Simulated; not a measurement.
Consider the formal exchange of groups at the Si–Cl bond: `C=C[Si](N)(O)Cl` + CH₄ → `C=C[Si](C)(N)O` + HCl.

Program: an electronic-structure code. Geometries: PBE0-D4/def2-TZVP. ΔE: electronic, gas phase. CBS: MP2 limit from def2 TZ/QZ plus the TZ coupled-cluster correction, frozen cores. This one scheme is used for every species. Functionals use def2-TZVPP. Each species was taken in one conformer, which may not be the lowest.

Q: Is it downhill or uphill in electronic energy at CCSD(T)/CBS, and by how much? (Estimate.)

A: The calculation gave: Uphill: ΔE = +116.0 kJ/mol.

Q: What do these levels give: PBE-D4, PBE0, MP2/def2-TZVPP, CCSD(T)/def2-TZVPP, SCS-MP2/def2-QZVPP, MP2/CBS(def2)? (Estimate.)

A: The calculation gave: PBE-D4 115.4, PBE0 117.7, MP2/def2-TZVPP 118.9, CCSD(T)/def2-TZVPP 113.3, SCS-MP2/def2-QZVPP 119.6, MP2/CBS(def2) 121.6 kJ/mol.

Largest T1 diagnostic among the species: 0.011.

In def2-TZVPP, CCSD(T) changes the Hartree–Fock value by −14.0 kJ/mol (the triples alone add −0.2 kJ/mol) and MP2 changes it by −8.3 kJ/mol.

Wall times of runs on species here: MP2/def2-QZVPP single point (2 runs), 4.1 to 22 s each. They ran on one NVIDIA H100 GPU, with 2 threads of AMD EPYC 7R13. Shared hosts and GPUs; development build.
